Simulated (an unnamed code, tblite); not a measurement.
Cost and result up the ladder for V(en)(acac)2 (C₁₂H₂₂N₂O₄V) (41 atoms). The state is a quartet with charge 0. Geometry: PBE-D4/def2-SVP.

```xyz
41

V     0.0625    0.0613   -0.0575
N     1.5410    1.6696    0.2518
C     2.2985    1.8249   -1.0027
C     1.3364    1.7441   -2.1897
N     0.6249    0.4540   -2.1549
H     1.0501    2.5350    0.5172
H     2.1519    1.4038    1.0342
H     2.8846    2.7708   -1.0542
H     3.0180    0.9813   -1.0546
H     0.5693    2.5408   -2.0961
H     1.8914    1.9206   -3.1394
H     1.2100   -0.3201   -2.4995
H    -0.2309    0.4765   -2.7233
O    -0.2554   -0.0091    1.8988
C    -1.0271    0.7796    2.5692
C    -1.0673    0.5278    4.0608
C    -1.8087    1.8239    2.0134
C    -1.9170    2.1360    0.6364
C    -2.8417    3.2456    0.1840
O    -1.2863    1.5152   -0.3071
H    -1.6415    1.2963    4.6127
H    -1.5235   -0.4664    4.2600
H    -0.0329    0.4812    4.4622
H    -2.4129    2.4216    2.7110
H    -3.2639    3.8236    1.0286
H    -3.6827    2.8167   -0.4043
H    -2.3035    3.9380   -0.4984
O     1.6274   -1.1799    0.0041
C     1.6356   -2.4122   -0.3888
C     2.9697   -3.1203   -0.2905
C     0.4982   -3.1104   -0.8618
C    -0.8172   -2.5894   -0.9532
C    -1.9454   -3.4838   -1.4189
O    -1.1593   -1.3790   -0.6624
H     2.9555   -4.1285   -0.7479
H     3.7627   -2.5113   -0.7753
H     3.2625   -3.2225    0.7777
H     0.6406   -4.1617   -1.1506
H    -1.5958   -4.4748   -1.7651
H    -2.5076   -2.9856   -2.2364
H    -2.6702   -3.6332   -0.5897
```

The unnamed code on 2 threads of AMD EPYC 7R13 on a shared host and a share (18 GiB) of an NVIDIA H100 80GB HBM3; xTB runs through tblite. Times are rough, summed over both states, and most runs start from the orbitals of an earlier one. No level here is sound enough to serve as a yardstick. The other state is a doublet at its own geometry.

The xTB rows come from tblite. Correlated methods freeze 23 core orbitals; core or outer-core shells of V are correlated, in sets that lack core-valence functions. The rows differ in basis, and correlated rows in double-zeta sets carry the largest basis error. Single mean-field runs in def2-TZVP are fitted with def2-universal-jkfit.

Run but left out: HF/STO-3G (quartet: ⟨S²⟩ 4.06, where a pure state has 3.75); HF/def2-SVP, r2SCAN-D4/def2-TZVP, PBE0-D4/def2-TZVP, ωB97X-V/def2-TZVP, B2PLYP/def2-TZVP, PBE-QIDH/def2-TZVP, MP2/def2-SVP (doublet: ⟨S²⟩ 1.26 to 1.91, where a pure state has 0.75).

Correlated methods converge slowly with the basis, most of all in double-zeta sets.

xTB has no spin-polarisation term.

```json
{"level": "GFN2-xTB", "functions": "103", "wall time": "–", "doublet − quartet (eV)": "-0.59", "remarks": "–"}
{"level": "GFN1-xTB", "functions": "125", "wall time": "–", "doublet − quartet (eV)": "-0.38", "remarks": "–"}
{"level": "PBE-D4/def2-TZVP (with forces)", "functions": "735", "wall time": "25 s", "doublet − quartet (eV)": "0.27", "remarks": "spin-contaminated (⟨S²⟩ 0.99) (doublet)"}
{"level": "RPA@PBE/def2-SVP", "functions": "393", "wall time": "39 s", "doublet − quartet (eV)": "0.62", "remarks": "spin-contaminated (⟨S²⟩ 1.03) (doublet)"}
```
